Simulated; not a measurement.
Species: Ac3+. Configuration: [Rn]. Calculated with a radial shooting solver on a logarithmic mesh with Libxc functionals: non-relativistic Kohn-Sham, LDA (Slater exchange, Perdew-Wang correlation), spin-unpolarised, spherical densities, point nucleus; relativity is left out, which matters for an element this heavy.

Normalised radial functions P(r) = r R(r), r in bohr:

```
   r/bohr * 5p, o 6s (the largest magnitude, 1.32, reaches the edge; | marks zero, & curves that meet)
 0.000759                             &
0.0008766                             &
  0.00102                             *o
 0.001179                             *o
 0.001372                             *o
 0.001584                             *o
 0.001845                             *o
  0.00213                             *o
  0.00248                             *o
 0.002864                             *o
 0.003334                             * o
 0.003851                             * o
 0.004447                             |*o
 0.005177                             |*o
 0.005979                             |*o
  0.00696                             |*o
 0.008039                             | &
 0.009358                             | &
  0.01081                             | o*
  0.01258                             | o*
  0.01453                             | o *
  0.01692                             |o   *
  0.01954                             o    *
  0.02274                             o     *
  0.02627                            o|      *
  0.03033                           o |      *
  0.03531                          o  |       *
  0.04078                          o  |      *
  0.04748                         o   |     *
  0.05483                          o  |   *
  0.06383                           o | *
  0.07372                           *o|
  0.08582                        *    |o
  0.09911                    *        |  o
   0.1154                   *         |   o
   0.1333                   *         |    o
   0.1539                     *       |   o
   0.1792                          *  | o
   0.2069                            o|   *
   0.2409                        o    |         *
   0.2782                      o      |              *
   0.3238                      o      |              *
    0.374                         o   |          *
   0.4354                             o *
   0.5028                     *       |     o
   0.5854           *                 |        o
    0.676    *                        |         o
    0.787  *                          |      o
   0.9089    *                        | o
     1.05         *             o     |
    1.222               *o            |
    1.411            o       *        |
    1.643          o              *   |
    1.897            o              * |
    2.209               o            *|
    2.551                   o         *
     2.97                       o     *
     3.43                          o  *
    3.993                            o*
    4.611                            o*
    5.368                             &
      6.2                             &
```

5p: eigenvalue -186.41 eV, 3 radial nodes at r = 0.0684, 0.191, 0.450 bohr, <r> = 0.841 bohr, 90 % of the charge inside 1.20 bohr. 6s: eigenvalue -53.356 eV, 5 radial nodes at r = 0.0216, 0.0799, 0.197, 0.429, 0.938 bohr, <r> = 1.77 bohr, 90 % of the charge inside 2.51 bohr.

The calculation behind this took 0.16 s of wall time on one thread (processor not recorded).
